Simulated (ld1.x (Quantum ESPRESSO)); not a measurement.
LDA (PZ) TM dataset for lithium, scalar-relativistic all-electron reference.

ld1.x (Quantum ESPRESSO) 7.5 input, shortened:

```
&input
   title='Li', zed=3., rel=1, dft='PZ', iswitch=3,
   config='[He] 2s1 2p0 3d-2'
 /
 &inputp
   pseudotype=2, tm=.true., lloc=2,
   nlcc=.false.
 /
3
1S  1  0   2.00   0.00  0.70  0.70  0.0
2P  2  1   0.00   0.00  5.36  5.36  0.0
3D  3  2  -2.00   0.40  5.80  5.80  0.0
 &test
   configts(1)='1s2 2s1 2p0'
 /
```

Occupied shells without a wave of their own: 2s. They enter only through the test configuration that unscreens the potential.

(1) Estimate the cutoffs (Ry, on a coarse ladder) from which the occupation-weighted sum of valence levels, in a spherical-Bessel basis at the reference potential, stays within 10 and 1 mRy of its value at 400 Ry.

(2) Does the potential have ghost states?

(3) Which valence shell sets the plane-wave cutoff?

(4) Tests: 1s2 2s0 2p0; 1s2 2s0.5 2p0; 1s2 2s0 2p1; 1s1 2s1 2p0. Which has the largest error in its energy relative to the reference configuration, and how large is it?

Results:

(1) 160 Ry and over 300 Ry.

(2) No extra level below or beside the all-electron valence levels (s, p, d, f tested).

(3) 1s: its level needs 300 Ry to come within 1 mRy, against 110 Ry for 2s.

(4) 1s1 2s1 2p0, with -376 meV (all-electron minus pseudo) on +67.38 eV.

The run behind this took 0.67 s of wall time on one thread (processor not recorded).
